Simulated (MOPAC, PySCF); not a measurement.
Sb4S6, neutral singlet in the gas phase. The multiplicity was assumed; other spin states weren't computed. In the def2 sets core potentials replace the inner electrons of Sb.

Cartesian coordinates (Å):
```xyz
10

Sb     1.4964     1.4895     1.4841
Sb     1.4836    -1.4926    -1.4937
Sb    -1.4932     1.4904    -1.4862
Sb    -1.4866    -1.4874     1.4959
S      2.7721    -0.0028    -0.0090
S      0.0028     2.7721    -0.0019
S      0.0090     0.0019     2.7720
S     -2.7720     0.0029     0.0090
S     -0.0029    -2.7720     0.0019
S     -0.0090    -0.0019    -2.7720
```
Charge 0, spin multiplicity 1.

All levels are single points at this geometry (B3LYP-D3(BJ)/def2-SVP); Pople sets use spherical d functions. Orbital energies aren't observables, and empty levels follow the basis.

| level | HOMO (eV) | LUMO (eV) | gap (eV) | dipole (D) | vertical IE, Delta-SCF (eV) |
|---|---|---|---|---|---|
| ωB97X-D3(BJ)/def2-SVP in PySCF | -9.37 | -1.05 | 8.32 | 0.00 | 9.19 |
| HF/6-31G* (LANL2DZ on Sb) in PySCF | -9.68 | -0.57 | 9.11 | 0.00 | 8.97 |
| AM1 in MOPAC | -10.35 | -3.07 | 7.28 | 0.00 | – |
| PM3 in MOPAC | -10.45 | -4.14 | 6.32 | 0.00 | – |
| PM6 in MOPAC | -10.14 | -2.57 | 7.57 | 0.00 | – |
| PM7 in MOPAC | -9.88 | -2.73 | 7.15 | 0.00 | – |
